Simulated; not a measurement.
The numbers below are computed, except where a source is named.
Species: Rn0.4+. Configuration: [Hg] 6p(up 3, down 2.6) (fractional occupations, a model configuration).

Level of theory: scalar-relativistic Kohn-Sham, PBE, spin-polarised, spherical densities, point nucleus (a radial shooting solver on a logarithmic mesh with Libxc functionals).

Energy parts (hartree):
total: -23556.4618
kinetic: 27036.4092
electron-nucleus: -59114.1482
Hartree: 8940.7237
exchange-correlation: -419.4464

Orbitals (lengths in bohr, moments of r in powers of bohr; <r^-3> diverges for s and p1/2; r(90%) holds 90 % of the orbital's charge):
1s up: occ. 1; eigenvalue (hartree) -3625.559; <r^2> 0.0003147; <1/r> 109.5; r(90%) 0.0277
1s down: occ. 1; eigenvalue (hartree) -3625.558; <r^2> 0.0003147; <1/r> 109.5; r(90%) 0.0277
2s up: occ. 1; eigenvalue (hartree) -660.2979; <r^2> 0.004747; <1/r> 25.75; r(90%) 0.0985
2s down: occ. 1; eigenvalue (hartree) -660.2978; <r^2> 0.004747; <1/r> 25.75; r(90%) 0.0985
2p up: occ. 3; eigenvalue (hartree) -559.6545; <r^2> 0.004119; <1/r> 22.18; <r^-3> 35870; r(90%) 0.0947
2p down: occ. 3; eigenvalue (hartree) -559.6543; <r^2> 0.004119; <1/r> 22.18; <r^-3> 35870; r(90%) 0.0947
3s up: occ. 1; eigenvalue (hartree) -162.0384; <r^2> 0.03045; <1/r> 9.526; r(90%) 0.239
3s down: occ. 1; eigenvalue (hartree) -162.0382; <r^2> 0.03045; <1/r> 9.526; r(90%) 0.239
3p up: occ. 3; eigenvalue (hartree) -133.5937; <r^2> 0.03196; <1/r> 8.505; <r^-3> 8475; r(90%) 0.248
3p down: occ. 3; eigenvalue (hartree) -133.5935; <r^2> 0.03196; <1/r> 8.505; <r^-3> 8475; r(90%) 0.248
3d up: occ. 5; eigenvalue (hartree) -106.4122; <r^2> 0.02652; <1/r> 7.949; <r^-3> 995.0; r(90%) 0.233
3d down: occ. 5; eigenvalue (hartree) -106.4120; <r^2> 0.02652; <1/r> 7.949; <r^-3> 995.0; r(90%) 0.233
4s up: occ. 1; eigenvalue (hartree) -38.73231; <r^2> 0.1434; <1/r> 4.126; r(90%) 0.510
4s down: occ. 1; eigenvalue (hartree) -38.73199; <r^2> 0.1434; <1/r> 4.126; r(90%) 0.510
4p up: occ. 3; eigenvalue (hartree) -29.42360; <r^2> 0.1654; <1/r> 3.679; <r^-3> 2142; r(90%) 0.552
4p down: occ. 3; eigenvalue (hartree) -29.42326; <r^2> 0.1654; <1/r> 3.679; <r^-3> 2142; r(90%) 0.552
4d up: occ. 5; eigenvalue (hartree) -19.21821; <r^2> 0.1832; <1/r> 3.317; <r^-3> 225.4; r(90%) 0.592
4d down: occ. 5; eigenvalue (hartree) -19.21783; <r^2> 0.1832; <1/r> 3.317; <r^-3> 225.4; r(90%) 0.592
4f up: occ. 7; eigenvalue (hartree) -8.09562; <r^2> 0.1963; <1/r> 2.951; <r^-3> 47.98; r(90%) 0.639
4f down: occ. 7; eigenvalue (hartree) -8.09520; <r^2> 0.1963; <1/r> 2.951; <r^-3> 47.98; r(90%) 0.639
5s up: occ. 1; eigenvalue (hartree) -7.54362; <r^2> 0.6608; <1/r> 1.791; r(90%) 1.09
5s down: occ. 1; eigenvalue (hartree) -7.54274; <r^2> 0.6608; <1/r> 1.791; r(90%) 1.09
5p up: occ. 3; eigenvalue (hartree) -4.82901; <r^2> 0.8521; <1/r> 1.543; <r^-3> 445.9; r(90%) 1.25
5p down: occ. 3; eigenvalue (hartree) -4.82818; <r^2> 0.8520; <1/r> 1.543; <r^-3> 445.9; r(90%) 1.25
5d up: occ. 5; eigenvalue (hartree) -1.83338; <r^2> 1.327; <1/r> 1.221; <r^-3> 34.46; r(90%) 1.59
5d down: occ. 5; eigenvalue (hartree) -1.83172; <r^2> 1.325; <1/r> 1.222; <r^-3> 34.50; r(90%) 1.59
6s up: occ. 1; eigenvalue (hartree) -0.93444; <r^2> 3.864; <1/r> 0.6985; r(90%) 2.67
6s down: occ. 1; eigenvalue (hartree) -0.92643; <r^2> 3.857; <1/r> 0.6996; r(90%) 2.67
6p up: occ. 3; eigenvalue (hartree) -0.40490; <r^2> 6.672; <1/r> 0.5266; <r^-3> 49.43; r(90%) 3.58
6p down: occ. 2.6; eigenvalue (hartree) -0.39596; <r^2> 6.710; <1/r> 0.5259; <r^-3> 49.36; r(90%) 3.59

The highest occupied level is 6p down at -10.775 eV. Summed over all electrons, <r^2> = 71.29 bohr^2, which gives a Langevin (diamagnetic) susceptibility term of -56.5 x 10^-6 cm^3/mol. The density falls to 0.001 e/bohr^3 at r = 4.44 bohr.

Cost: the calculation behind this took 0.24 s of wall time on one thread (processor not recorded).
